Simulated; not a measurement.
Input for the program:
Input:
```yaml
crystal:
  periodic: [false, false, false]
  atoms:
    - {symbol: O, position_ang: [-0.00000000, -0.00000000, -0.10703611]}
    - {symbol: H, position_ang: [0.00000000, 0.00000000, 0.85628892]}
basis:
  gaussian:
    orbitals: cc-pVDZ
hamiltonian:
  xc: pbe0
magnetization: {spin_polarized: true, initial_magnetization: 1}
correlation: {method: ccsd_t}
```

**Question.** What total energy does the program with CCSD(T) on PBE0/cc-pVDZ give?

**Answer.** -75.558779 Ha

**Question.** Predict the T1 diagnostic from CCSD(T) on PBE0/cc-pVDZ.

**Answer.** 0.004

**Question.** Predict the coupled-cluster correlation energy (without the perturbative part) from CCSD(T) on PBE0/cc-pVDZ.

**Answer.** -0.1651 Eh

**Question.** Give the number of basis functions at the level CCSD(T) on PBE0/cc-pVDZ.

**Answer.** 19

**Question.** Predict the SCF-reference <S^2> from CCSD(T) on PBE0/cc-pVDZ.

**Answer.** 0.752
